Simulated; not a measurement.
```xyz
12

N     1.253    0.389   -3.215
Al    0.809    0.302   -1.508
C    -0.345    1.317   -0.290
Al    0.155   -0.266    0.767
Si   -0.813   -1.428    2.714
H     1.932   -0.205   -3.663
H     0.890    1.063   -3.871
H     0.504    1.983    0.006
H    -1.254    1.919   -0.338
H     0.130   -2.407    3.325
H    -2.027   -2.188    2.289
H    -1.234   -0.478    3.784
```

The species carries charge 0 and has multiplicity 1.

List the ωB97M-V/def2-TZVPP orbital energies in eV. (An estimate is asked.)

The program gave: Occupied: -1806.48, -1532.00, -1531.60, -393.87, -280.34, -147.60, -116.57, -116.20, -101.71, -101.71, -101.70, -76.22, -76.07, -76.04, -75.84, -75.72, -75.67, -25.84, -21.02, -17.48, -15.86, -14.72, -13.84, -12.71, -11.88, -11.87, -10.79, -10.02, -8.85, -7.28. Lowest empty: -0.25, 0.57, 1.32, 1.78, 2.28, 2.74, 3.03, 3.51.

Wall-clock times of runs on this molecule (12 atoms): B97M-V/def2-TZVPP single point, 13 s; wB97M-V/def2-TZVPP single point, 15 s. They ran on 4 threads of Arm Neoverse V2 (where recorded). Some hosts were shared with other jobs. The program was a development build.
